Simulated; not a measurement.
Trial structure: BFH (intended: SMILES [BH]F), every atom displaced at random, sigma 0.20 A.

```xyz
3

B     -0.1533     0.3473    -0.0619
F      1.1097    -0.1107     0.1951
H     -0.9564    -0.2366    -0.1332
```
Charge 0, spin multiplicity 2.

Task: Describe the outcome of relaxing it with frozen-core CCSD(T)/def2-TZVP, unrestricted.

Result: After 5 energy evaluations the energy has fallen by 18.1 kcal/mol and the intended bonds are there. The end point (Cs): minimum.

Final geometry:
```xyz
3

B     -0.0669     0.4048    -0.0537
F      1.1100    -0.1087     0.1949
H     -1.0431    -0.2961    -0.1413
```

At the end point <S²> of the reference = 0.75. Bonds are judged by distance (1.2 times the sum of covalent radii, 1.32 for bridging hydrogen, 1.5 where pieces are held stiffly; atoms across a flat four-ring of two O, N, S or halogen bridges, and doubly bridged s-block atoms, are not joined).
